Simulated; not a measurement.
The gradient vanishes at this geometry of WH5 (point group C4v).

```xyz
6

W      0.0000     0.0000     0.2587
H      0.0000     0.0000     1.9912
H      1.4662     0.0000    -0.5624
H      0.0000     1.4662    -0.5624
H     -1.4662     0.0000    -0.5624
H      0.0000    -1.4662    -0.5624
```
Charge 0, spin multiplicity 2.

**Question.** Minimum or saddle, according to MP2/def2-TZVP with def2 ECPs, unrestricted, no frozen orbitals?

**Answer.** Saddle of order 2, 61i, 61i cm⁻¹. Harmonic wavenumbers (cm⁻¹): 61i, 61i, 772, 830, 830, 940, 978, 2012, 2088, 2135, 2135, 2148. The lowest imaginary mode moves mainly H4, H6. Stepping along it and relaxing lowers the energy by 2.39 kJ/mol: the bonds are kept, in a shape that is five-coordinate with largest angles of 122° and 121° (that point against this one: sorted bond angles differing by up to 28°), and the point group is then C2v (minimum). At the final point <S²> of the reference = 0.79. Spin–orbit coupling is left out, which matters for heavy atoms. The multiplicity was held at 2; other spin states were not compared, and one may lie lower.
